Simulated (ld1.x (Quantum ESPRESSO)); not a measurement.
PBE PAW dataset for Md, scalar-relativistic all-electron reference.

ld1.x (Quantum ESPRESSO) 7.5 was run on this input:

```
&input
   title='Md', zed=101., rel=1, dft='PBE', iswitch=3,
   config='[Rn] 5f12 6d0 7s0 7p0',
   nld=4, rlderiv=2.70, eminld=-9.0, emaxld=5.0, deld=0.04
 /
 &inputp
   pseudotype=3, lpaw=.true., tm=.true., lloc=-1, rcloc=1.45,
   nlcc=.true.,
   which_augfun='PSQ', rmatch_augfun_nc=.true.,
   file_pseudopw='Md.UPF', file_wfcaegen='ae.wfc', file_wfcncgen='nc.wfc', file_beta='beta', file_chi='chi', file_wfcusgen='us.wfc'
 /
8
6S  1  0   2.00   0.00  1.65  2.20  0.0
7S  2  0   0.00   0.00  1.65  2.20  0.0
6P  2  1   6.00   0.00  2.05  2.35  0.0
7P  3  1   0.00   0.00  2.05  2.35  0.0
6D  3  2   0.00   0.00  1.85  2.50  0.0
6D  3  2   0.00  -1.40  1.85  2.50  0.0
5F  4  3  12.00   0.00  1.10  1.40  0.0
5F  4  3   0.00   2.55  1.10  1.40  0.0
 &test
   configts(1)='5f12 6s2 6p6 6d0 7s0 7p0'
 /
```

Command:

```bash
ld1.x < Md.in > Md.out
```

Resulting log (shortened: banner, matrices, multipoles, cross overlaps and the repeated all-electron block are left out):

```
[... start of the log left out ...]

     ------------------------ End of All-electron run ------------------------

     --------------------- Generating PAW atomic setup --------------------

      Generating local potential from pseudized AE potential:
      Matching radius rcloc =   1.4500

      Local pseudo, rcloc= 1.433 Estimated cut-off energy=    11.73 Ry

      Computing core charge for nlcc:

       r > 0.77 : true rho core
       r < 0.77 : rho core = a sin(br)/r    a=  65.04  b=   3.31

      Integrated core pseudo-charge :  21.57
      Wfc-us  6S rcutus= 2.192  Estimated cut-off energy=    12.02 Ry
      Wfc-us  7S rcutus= 2.192  Estimated cut-off energy=    24.52 Ry
      Wfc-us  6P rcutus= 2.363  Estimated cut-off energy=    15.40 Ry
      Wfc-us  7P rcutus= 2.363  Estimated cut-off energy=    28.63 Ry
      Wfc-us  6D rcutus= 2.484  Estimated cut-off energy=    18.65 Ry
      Wfc-us  6D rcutus= 2.484  Estimated cut-off energy=    19.69 Ry
      Wfc-us  5F rcutus= 1.398  Estimated cut-off energy=    81.64 Ry
      Wfc-us  5F rcutus= 1.398  Estimated cut-off energy=   138.44 Ry

     Required augmentation: PSQ   radius:    2.500000

     Q pseudized with Bessel functions
     Expected ecutrho=     486.0751 due to l1=  3   l2=  3

 %%%%%%%%%%%%%%%%%%%%%%%%%%%%%%%%%%%%%%%%%%%%%%%%%%%%%%%%%%%%%%%%%%%%%%%%%%%%%%
     Error in routine new_paw_hamiltonian (1):
     negative rho
 %%%%%%%%%%%%%%%%%%%%%%%%%%%%%%%%%%%%%%%%%%%%%%%%%%%%%%%%%%%%%%%%%%%%%%%%%%%%%%

     stopping ...
```

The run stopped because the spherical valence density built from the smooth waves and the augmentation charge turned negative at some radius.

The run took about 0.31 s on one core of a shared server CPU.
